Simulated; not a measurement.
`CN([SiH3])[SiH2]O` + CH₄ → `C[SiH2]N(C)[SiH3]` + H₂O  (formal exchange of groups at the Si–O bond)

Calculated with an electronic-structure code (gas phase, PBE0-D4/def2-TZVP geometries, no zero-point term in ΔE). CCSD(T)/CBS is the MP2 limit (def2-TZVPP, def2-QZVPP) plus CCSD(T) − MP2 in def2-TZVPP, frozen cores. This one scheme is used for every species. DFT in def2-TZVPP. B3LYP here is the variant with VWN-RPA as its local correlation; programs differ in this. One conformer a species, not always the lowest.

| level | ΔE (kcal/mol) | difference from CCSD(T)/CBS |
| --- | --- | --- |
| PBE-D4 | 24.5 | -1.2 |
| r2SCAN-D4 | 26.8 | 1.1 |
| PBE0-D4 | 24.7 | -1.0 |
| B3LYP-D4 | 26.9 | 1.2 |
| ωB97X-V | 26.4 | 0.7 |
| ωB97M-V | 26.4 | 0.7 |
| B2PLYP | 27.9 | 2.2 |
| PBE | 25.2 | -0.5 |
| r2SCAN | 27.0 | 1.3 |
| PBE0 | 25.3 | -0.4 |
| B3LYP | 28.0 | 2.3 |
| HF/def2-TZVPP | 29.8 | 4.1 |
| MP2/def2-TZVPP | 26.6 | 0.9 |
| SCS-MP2/def2-TZVPP | 27.3 | 1.6 |
| CCSD/def2-TZVPP | 26.6 | 0.9 |
| CCSD(T)/def2-TZVPP | 26.3 | 0.6 |
| HF/def2-QZVPP | 29.8 | 4.1 |
| MP2/def2-QZVPP | 26.3 | 0.6 |
| SCS-MP2/def2-QZVPP | 27.0 | 1.3 |
| HF/CBS(def2) | 29.9 | 4.2 |
| MP2/CBS(def2) | 26.0 | 0.3 |
| CCSD/CBS(def2) | 26.0 | 0.3 |
| CCSD(T)/CBS | 25.7 | 0 |

Largest T1 diagnostic among the species: 0.011.

The D4 term adds −1.1 kcal/mol with B3LYP and −0.7 kcal/mol with PBE0; it sums over pairs of atoms, weighted by their polarisabilities, and B3LYP, whose exchange is more repulsive, gets the larger term. In def2-TZVPP, CCSD(T) changes the Hartree–Fock value by −3.5 kcal/mol (the triples alone add −0.3 kcal/mol) and MP2 changes it by −3.2 kcal/mol.

CCSD(T)/CBS has its own doubt, a few kJ/mol and more with outer-core shells, so smaller differences from it don't rank the levels.

Wall times of runs on species here (3 to 16 atoms): B97M-V/def2-TZVPP single point (3 runs), 0.55 to 3.1 s each on 2 threads, plus one NVIDIA H100 GPU for one of the runs; PBE0-D4/def2-TZVP relaxation (4 runs), 0.8 s to 1.9 min each on 2 threads, plus one NVIDIA H100 GPU for 2 of the runs. The processor was AMD EPYC 7R13 (where recorded). Some hosts and some GPUs were shared, and the program was a development build.
